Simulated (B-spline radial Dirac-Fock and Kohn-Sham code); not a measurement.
# Elastic scattering of 300 eV electrons by the free moscovium atom

Calculated with a radial finite-basis atomic code, using relativistic (Dirac) partial waves in the static field of the Dirac-Fock atom with Furness-McCarthy exchange, without polarisation or absorption potentials.

```csv
θ (°),dσ/dΩ (Å²/sr),Sherman function
0,60.7,0.000
1,59.9,0.001
2,57.5,0.002
3,53.7,0.003
5,43.8,0.005
7,33.1,0.007
10,19.5,0.012
15,6.61,0.021
20,1.61,0.023
25,0.219,-0.153
30,0.180,-0.327
40,0.467,-0.046
50,0.165,0.084
60,0.00963,-0.599
70,0.0659,-0.554
80,0.0538,-0.644
90,0.0464,-0.101
100,0.0774,0.267
110,0.0379,0.509
120,0.00841,-0.276
130,0.0864,-0.235
140,0.110,-0.177
150,0.0143,-0.390
160,0.0914,0.063
170,0.452,0.015
180,0.679,0.000
```

Task: What integrated cross sections go with this distribution?

Result: The total elastic cross section is 6.67 Å², the first transport cross section 1.07 Å² and the second, weighted with (3/2) sin²θ, 1.20 Å². The mean deflection is ⟨1 − cos θ⟩ = 0.161, and 6.7 % of the collisions scatter beyond 90°.

On this grid of angles the cross section has minima near 30°, 60°, 90°, 120°, 150°, from interference among the few low partial waves with large phase shifts.

Phase shifts modulo π (rad) for κ = −1 to −5: 0.028, 0.357, 0.888, 1.077, 0.795.
